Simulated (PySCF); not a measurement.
H₅PSi. Atoms are numbered in the order given.

```xyz
7

Si    -1.0894    -0.0065     0.0000
P      1.1620     0.1188     0.0000
H     -1.5898     0.6973     1.2093
H     -1.5898     0.6973    -1.2093
H     -1.6126    -1.3978     0.0000
H      1.3065    -0.8446     1.0343
H      1.3065    -0.8446    -1.0343
```

The structure is a stationary point at PBE0-D3(BJ)/def2-TZVP.

These are PySCF with B3LYP/def2-TZVPD values and carry that method's errors.

Mulliken values depend strongly on the basis, most of all with diffuse functions as here. Atomic charges (e):

```json
[
 {"atom": "Si1", "IAO": "(withheld)", "Mulliken": "0.34", "meta-Löwdin": "0.38"},
 {"atom": "P2", "IAO": "(withheld)", "Mulliken": "-0.17", "meta-Löwdin": "-0.12"},
 {"atom": "H3", "IAO": "(withheld)", "Mulliken": "-0.09", "meta-Löwdin": "-0.09"},
 {"atom": "H4", "IAO": "(withheld)", "Mulliken": "-0.09", "meta-Löwdin": "-0.09"},
 {"atom": "H5", "IAO": "(withheld)", "Mulliken": "-0.08", "meta-Löwdin": "-0.10"},
 {"atom": "H6", "IAO": "(withheld)", "Mulliken": "0.05", "meta-Löwdin": "0.01"},
 {"atom": "H7", "IAO": "(withheld)", "Mulliken": "0.05", "meta-Löwdin": "0.01"}
]
```

**Question.** Complete the blanks. (The exact figures need the calculation; the answer reports its results.)

**Answer.** 
- Si1, IAO: 0.47
- P2, IAO: -0.08
- H3, IAO: -0.12
- H4, IAO: -0.12
- H5, IAO: -0.13
- H6, IAO: -0.01
- H7, IAO: -0.01
